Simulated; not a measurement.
Isolated molecules relaxed with PBE0-D4/def2-TZVP; ΔE leaves out vibrations. CCSD(T)/CBS adds triple-zeta CCSD(T) − MP2 to the extrapolated MP2 energy (def2 sets, frozen cores). DFT in def2-TZVPP. One conformer a species, not always the lowest. Close contacts that the SMILES don't draw, and that count in the energies: N···B 1.76 Å in `B/C=[N]\[AlH][SiH3]`.

`B/C=[N]\[AlH][SiH3]` + `C=C([SiH3])S` → `BSC(=C)[SiH3]` + `C=[N][AlH][SiH3]`  (ligand exchange at a B–C bond)

`B/C=[N]\[AlH][SiH3]`:

Cartesian coordinates in Å:
```
B -1.015 -0.130 -1.467
C -1.041 -1.653 -1.238
N -0.907 -1.201 -0.078
Al -0.612 0.333 0.871
Si 1.754 0.817 1.221
H -2.053 0.468 -1.529
H 0.044 0.377 -1.736
H -1.107 -2.692 -1.551
H -1.885 0.895 1.614
H 2.046 2.253 0.947
H 2.603 -0.008 0.318
H 2.172 0.542 2.626
```

`C=C([SiH3])S`:

Cartesian coordinates in Å:
```
C 0.230 0.553 -1.297
C 0.085 -0.285 -0.270
Si -0.343 0.375 1.432
S 0.262 -2.025 -0.364
H 0.104 1.621 -1.161
H 0.477 0.214 -2.300
H 0.713 0.005 2.409
H -1.632 -0.197 1.898
H -0.448 1.852 1.329
H 0.552 -2.112 -1.675
```

`BSC(=C)[SiH3]`:

Z-matrix (Å, degrees):
```
Si
C 1 1.873
H 1 1.484 2 111.3
H 1 1.486 2 105.9 3 -119.0
H 1 1.484 2 111.3 3 122.0
S 2 1.768 1 122.7 3 -61.2
C 2 1.334 1 120.3 3 118.9
B 6 1.753 2 107.8 1 0.2
H 7 1.085 2 120.9 1 -0.0
H 7 1.087 2 122.2 1 180.0
H 8 1.191 6 115.1 2 -180.0
H 8 1.191 6 122.5 2 0.0
```

`C=[N][AlH][SiH3]`:

Cartesian coordinates in Å:
```
C 0.348 2.397 0.725
N -0.258 1.383 0.339
Al -1.068 -0.071 -0.197
Si 0.351 -2.039 -0.509
H 0.487 2.632 1.791
H 0.784 3.126 0.025
H -2.631 0.028 -0.429
H -0.090 -3.172 0.357
H 0.299 -2.531 -1.917
H 1.777 -1.754 -0.185
```

CCSD(T)/CBS gives -0.75 eV.

Task: Another level gave -0.70 eV. Which?
A. PBE0/def2-TZVPP
B. ωB97X-V/def2-TZVPP
C. CCSD/def2-TZVPP
D. HF/def2-TZVPP

Result: A. PBE0 -0.70, ωB97X-V -0.75, HF/def2-TZVPP -1.20, CCSD/def2-TZVPP -0.81 eV.

Largest T1 diagnostic among the species: 0.016.

From PBE to PBE0 (25 % exact exchange), in def2-TZVPP and without D4, ΔE moves by −0.03 eV. In def2-TZVPP, CCSD(T) changes the Hartree–Fock value by +0.44 eV (the triples alone add +0.06 eV) and MP2 changes it by +0.51 eV.

CCSD(T)/CBS has its own doubt, a few kJ/mol and more with outer-core shells, so smaller differences from it don't rank the levels.

Wall-clock times of runs on species here (10 to 12 atoms): PBE0-D4/def2-TZVPP single point (4 runs), 2.9 to 4.2 s each on 2 to 4 threads; wB97X-V/def2-TZVPP single point (4 runs), 7.5 to 11 s each on 2 to 4 threads; PBE0-D4/def2-TZVP relaxation (4 runs), 29 s to 3.9 min each on 2 to 4 threads; CCSD(T)/def2-TZVPP single point (4 runs), 43 s to 3.3 min each on 2 to 4 threads; PBE0-D4/def2-TZVP vibrational analysis (2 runs), 2.1 to 2.9 min each on 2 threads. They ran on various Arm Neoverse and Intel Xeon processors. The hosts were shared, and the program was a development build.
